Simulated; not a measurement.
Species: Sr21+. Configuration: [He] 2s2 2p5 3s2 3p5 4s1 (not the ground configuration).

Method: Dirac Kohn-Sham, PBE, spin-unpolarised, spherical densities, point nucleus; open shells fill j = l - 1/2 first; computed with a radial shooting solver on a logarithmic mesh with Libxc functionals.

Energy parts (hartree):
total: -2832.43362
kinetic: 2930.40477
electron-nucleus: -6256.87229
Hartree: 566.88313
exchange-correlation: -72.84923

Orbitals (lengths in bohr, moments of r in powers of bohr; <r^-3> diverges for s and p1/2):
| orbital | occ. | eigenvalue (hartree) | <r^4> | <r^2> | <r^-3> |
|---|---|---|---|---|---|
| 1s1/2 | 2 | -622.8926 | 0.00001100 | 0.002065 | - |
| 2s1/2 | 2 | -114.1200 | 0.001936 | 0.03371 | - |
| 2p1/2 | 2 | -107.6378 | 0.001284 | 0.02549 | - |
| 2p3/2 | 3 | -105.0241 | 0.001401 | 0.02678 | 1777 |
| 3s1/2 | 2 | -39.51765 | 0.06403 | 0.2084 | - |
| 3p1/2 | 2 | -37.19303 | 0.05934 | 0.1968 | - |
| 3p3/2 | 3 | -36.61691 | 0.06288 | 0.2028 | 396.5 |
| 4s1/2 | 1 | -19.34894 | 0.8645 | 0.7929 | - |

The highest occupied level is 4s1/2 at -526.51 eV. Summed over all electrons, <r^2> = 2.415 bohr^2, which gives a Langevin (diamagnetic) susceptibility term of -1.91 x 10^-6 cm^3/mol.

The run behind this took 0.07 s of wall time on one thread (processor not recorded).
